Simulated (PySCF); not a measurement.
Precursor series Hf CH3-H. Isolated molecules, 0 K electronic values unless said otherwise. One relaxed conformer stands for each flexible species; it need not be the lowest.

These are PySCF 2.14.0 with PBE-D3(BJ)/def2-TZVP // r2SCAN-D4/def2-SVP values and carry that method's errors. 

```csv
species,mean distance from the central atom to its bonded neighbours (Å),coordination number
1 of 4 CH3 replaced by H ([Hf(CH3)3(H)]),2.120,4
2 of 4 CH3 replaced by H,2.027,4
4 of 4 CH3 replaced by H ([Hf(H)4]),1.847,4
```
